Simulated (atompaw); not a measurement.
**Plane-wave convergence, PAW (atompaw) potential for Ni**

```
Element                 : Ni (Z = 28)
Generator               : atompaw 4.2.0.5
Type                    : PAW
Functional              : PBE
Relativity              : scalar-relativistic
Frozen core             : [Ar]
Valence charge          : 10
Reference configuration : 3d8 4s1 4p0 (charge +1)
Partial waves           : 4s (bound): rc 1.85 bohr; 4s channel at 0.8 Ry: rc 1.85 bohr; 4p (bound, empty): rc 2.45 bohr; 4p channel at 1.05 Ry: rc 2.45 bohr; 3d (bound): rc 1.05 bohr; 3d channel at 3.85 Ry: rc 1.05 bohr
Local potential         : bessel scheme, radius 2.10 bohr
Core correction         : smooth core density matched at 1.40 bohr
Augmentation charge     : besselshape compensation charge, radius 1.75 bohr; PAW radius 2.45 bohr; waves and projectors: custom rrkj gramschmidtortho
```

The pseudo-atom Hamiltonian at the reference potential is diagonalised in spherical Bessel functions j_l(qr) that vanish at 20 bohr, with q² up to the cutoff. All-electron valence levels (Ry): 4s -0.9690, 4p -0.5573, 3d -1.3174.

Q: How do the lowest levels (Ry) of each channel move with the cutoff, and are there ghosts?

A:

| cutoff (Ry) | s #1 | p #1 | p #2 | d #1 | f #1 | Σ f·Δε (mRy) |
| --- | --- | --- | --- | --- | --- | --- |
| 8 | -0.9660 | -0.5572 | -0.1618 | -0.2233 | -0.0518 | 8755.5 |
| 18 | -0.9688 | -0.5573 | -0.1618 | -0.3035 | -0.0518 | 8111.0 |
| 30 | -0.9690 | -0.5573 | -0.1618 | -0.5806 | -0.0518 | 5894.0 |
| 50 | -0.9690 | -0.5573 | -0.1618 | -1.1227 | -0.0518 | 1557.6 |
| 70 | -0.9690 | -0.5573 | -0.1618 | -1.2857 | -0.0518 | 253.1 |
| 110 | -0.9690 | -0.5573 | -0.1618 | -1.3161 | -0.0518 | 10.5 |
| 160 | -0.9690 | -0.5573 | -0.1618 | -1.3172 | -0.0518 | 1.4 |
| 260 | -0.9690 | -0.5573 | -0.1618 | -1.3173 | -0.0518 | 0.2 |
| 400 | -0.9690 | -0.5573 | -0.1618 | -1.3174 | -0.0518 | 0.0 |

Result: ghost state, extra bound levels that the all-electron valence spectrum of the same l lacks: s at -5.4 eV (a true bound ghost makes a file unfit for plane-wave use); 10 mRy is reached at 120 Ry and 1 mRy at 200 Ry.

The atompaw run behind this took 5.2 s (wall time) on one thread (processor not recorded).
